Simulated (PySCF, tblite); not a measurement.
Isomers of C7H8N2Si, one GFN2-xTB conformer each. Single-point energies are computed at PBE0/pcSseg-1 (PySCF, gas phase, no added dispersion term), electronic only.

**Question.** Rank them by PBE0/pcSseg-1 energy, lowest first (kcal/mol).
A. `[N:1]#[C:2][c:3]1[cH:4][cH:5][cH:6][cH:7][c:8]1[SiH2:9][NH2:10]` with C7–C8–Si9–N10 -124°, C8–Si9–N10–H 171° and -54°
B. `C#Cc1nncc([SiH3])c1C`
C. `[CH2:1]=[C:2]1[CH2:3][C@@:4]([C:5]#[N:6])([CH2:7][C:8]#[N:9])[SiH2:10]1` with C3–C4–C7–C8 55°

**Answer.** A (0.0), C (61.4), B (82.4).

As drawn, the lowest has a C≡N group and an N–H bond, which the highest lacks; the highest has a C≡C bond and an N–N linkage, which the lowest lacks. GFN2-xTB itself gives, in the same order: 0.0, 56.5, 42.4. Both levels put the same isomer lowest; measured from each level's own lowest isomer, the values differ by up to 40.0 kcal/mol (C#Cc1nncc([SiH3])c1C: 42.4 against 82.4).

**Question.** Which frontier levels, dipoles and rotational constants go with these structures?

**Answer.** 
| SMILES | HOMO (eV, PBE0/pcSseg-1) | LUMO (eV) | dipole (D) | A, B, C (MHz) |
| --- | --- | --- | --- | --- |
| N#Cc1ccccc1[SiH2]N | -7.44 | -1.70 | 3.25 | 1765, 1004, 680.9 |
| C=C1C[C@@](C#N)(CC#N)[SiH2]1 | -8.10 | -1.20 | 1.50 | 1305, 1147, 788.3 |
| C#Cc1nncc([SiH3])c1C | -6.68 | -1.80 | 4.59 | 2083, 857.7, 614.1 |

**Question.** What happens when harmonic zero-point energies from GFN2-xTB frequencies are added?

**Answer.** 
| SMILES | ZPE (kcal/mol) | electronic (kcal/mol) | with ZPE (kcal/mol) |
| --- | --- | --- | --- |
| N#Cc1ccccc1[SiH2]N | 80.4 | 0.0 | 0.0 |
| C=C1C[C@@](C#N)(CC#N)[SiH2]1 | 79.3 | 61.4 | 60.3 |
| C#Cc1nncc([SiH3])c1C | 77.3 | 82.4 | 79.3 |

The zero-point energies span 3.1 kcal/mol. The order is unchanged.

Wall-clock times with 18 atoms in the input, where recorded: PBE0/pcSseg-1 NMR shielding in PySCF (3 runs), 29 s to 1.7 min each. They ran on one thread of AMD EPYC or Arm Neoverse N1 (where recorded). Each time covers all that its run computed. Some hosts were shared with other jobs.
